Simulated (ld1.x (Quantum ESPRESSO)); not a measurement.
Logarithmic derivatives: Ge (Z = 32), ultrasoft

| Item | Value |
| --- | --- |
| Element | Ge |
| Generator | ld1.x (Quantum ESPRESSO) 7.5 |
| Type | ultrasoft |
| Functional | PBE |
| Relativity | fully relativistic |
| Frozen core | [Ar] |
| Valence charge | 14 |
| Reference configuration | 3d10 4s2 4p0 (charge +2) |
| Partial waves | 4s (bound): rcut 1.50, rcutus 1.75 bohr; 4s channel at -1.7 Ry: rcut 1.50, rcutus 1.75 bohr; 4p (bound, empty): rcut 1.75, rcutus 2.00 bohr; 4p channel at 2.55 Ry: rcut 1.75, rcutus 2.00 bohr; 3d (bound): rcut 0.55, rcutus 0.65 bohr; 3d channel at -1.55 Ry: rcut 0.55, rcutus 0.65 bohr; 4f channel at 0.25 Ry: rcut 1.80, rcutus 2.15 bohr; 4f channel at 0.8 Ry: rcut 1.80, rcutus 2.15 bohr |
| Local potential | all-electron potential smoothed inside 0.65 bohr (lloc = -1) |
| Core correction | Bessel-smoothed model core inside 0.55 bohr |
| Augmentation charge | PSQ, inside the norm-conserving radii |

Open shells are filled in proportion to 2j + 1 (rel_dist='average').

The phase is arctan(r·u′/u) with u = r·R(r), unwrapped; energies in Ry, scanned from -6 to 5 Ry. A pole is an energy at which the radial function vanishes at the test radius. The pseudo phase is shifted by a multiple of π to meet the all-electron one at the reference energy, and phase errors are pseudo minus all-electron; the curves can meet again beyond the range given. Levels narrower than the energy grid can be missing from the lists of poles.

**Question.** For each channel, where are the poles, and over which energies does the pseudopotential scatter like the atom?

**Answer.**

| channel | radius (bohr) | reference energy (Ry) | poles, all-electron | poles, pseudo | unbroken range about the reference energy with phases within 0.05 rad | phase error 1 Ry above the reference energy (rad) |
| --- | --- | --- | --- | --- | --- | --- |
| s | 2.35 | -2.15 | -0.82 | -0.82 | below 2.9 | -0.000 |
| p1/2 | 2.35 | -1.47 | 0.41 | 0.41 | the whole range | -0.000 |
| p3/2 | 2.35 | -1.45 | 0.50 | 0.50 | the whole range | -0.000 |
| d3/2 | 2.35 | -3.64 | -3.61, 2.72 | -3.60, 2.72 | the whole range | +0.000 |
| d5/2 | 2.35 | -3.60 | -3.56, 2.74 | -3.56, 2.74 | the whole range | -0.000 |
| f5/2 | 2.35 | 0.25 | 4.20 | -1.71, 2.43 | -1.6 to 1.8 | -0.004 |
| f7/2 | 2.35 | 0.25 | 4.20 | -1.47, 2.37 | -1.3 to 1.8 | -0.005 |

Note: ghost states, extra bound levels that the all-electron valence spectrum of the same l lacks: s at -10526.7 eV, p3/2 at -163.9 eV, p1/2 at -161.2 eV (f5/2, f7/2 not tested). A true bound ghost makes a file unfit for plane-wave use. Its overlap operator is not positive definite in a basis up to 400 Ry (lowest eigenvalue f5/2 -1.67, f7/2 -1.75), so the file is unfit for use: the generalised eigenproblem breaks down once the basis is large enough, and its test numbers describe a broken file.

Phases in the s channel:

```tsv
E (Ry)	all-electron	pseudo
-6.00	1.337	1.337
-5.48	1.315	1.315
-4.96	1.285	1.285
-4.44	1.242	1.242
-3.92	1.170	1.170
-3.40	1.029	1.029
-2.88	0.634	0.634
-2.36	-0.564	-0.564
-1.84	-1.259	-1.259
-1.32	-1.471	-1.471
-0.80	-1.573	-1.573
-0.28	-1.640	-1.640
0.24	-1.695	-1.695
0.76	-1.750	-1.750
1.28	-1.814	-1.816
1.80	-1.904	-1.907
2.32	-2.054	-2.064
2.84	-2.371	-2.408
3.36	-3.117	-3.227
3.88	-3.920	-4.002
4.40	-4.270	-4.319
4.92	-4.428	-4.464
```

The calculation behind this took 3.6 s (wall time) on one thread (processor not recorded).
